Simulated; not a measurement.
Gas-phase electronic energies from the program, PBE0-D4/def2-TZVP geometries. CBS: MP2 limit from def2 TZ/QZ plus the TZ coupled-cluster correction, frozen cores. DFT in def2-TZVPP. B3LYP here is the variant with VWN-RPA as its local correlation; programs differ in this. def2 core potentials past Kr. For Sn outer-core shells are correlated without core-valence functions, which leaves a few kJ/mol of doubt a bond. One conformer a species, not always the lowest.

Reaction (substitution at a C–Sn bond): `[CH3][SnH2][CH]=O` + `OC[SiH2]O` → `O=CO[SiH2]CO` + `[CH3][SnH3]`

Task: Is it downhill or uphill in electronic energy at CCSD(T)/CBS, and by how much? (Estimate.)

Result: the program gave: Downhill: ΔE = -53.2 kJ/mol.

Task: What do these levels give: r2SCAN-D4, PBE0-D4, ωB97M-V, B2PLYP, PBE, r2SCAN, PBE0, B3LYP, SCS-MP2/def2-TZVPP, MP2/def2-QZVPP, SCS-MP2/def2-QZVPP, HF/CBS(def2)? (Best estimate.)

Result: Computed: r2SCAN-D4 -64.8, PBE0-D4 -64.2, ωB97M-V -63.9, B2PLYP -60.9, PBE -57.0, r2SCAN -64.4, PBE0 -63.5, B3LYP -59.1, SCS-MP2/def2-TZVPP -60.3, MP2/def2-QZVPP -56.2, SCS-MP2/def2-QZVPP -56.0, HF/CBS(def2) -77.8 kJ/mol.

Largest T1 diagnostic among the species: 0.015.

In def2-TZVPP, CCSD(T) changes the Hartree–Fock value by +17.9 kJ/mol (the triples alone add +1.0 kJ/mol) and MP2 changes it by +17.8 kJ/mol. From PBE to PBE0 (25 % exact exchange), in def2-TZVPP and without D4, ΔE moves by −6.6 kJ/mol.

Wall times of runs on species here (8 to 12 atoms): PBE0-D4/def2-TZVPP single point (4 runs), 0.95 to 3.9 s each; CCSD(T)/def2-TZVPP single point (4 runs), 12 s to 5.6 min each. They ran on 2 to 4 threads of Arm Neoverse V1 or Arm Neoverse V2 (where recorded). Some hosts were shared, and the program was a development build.
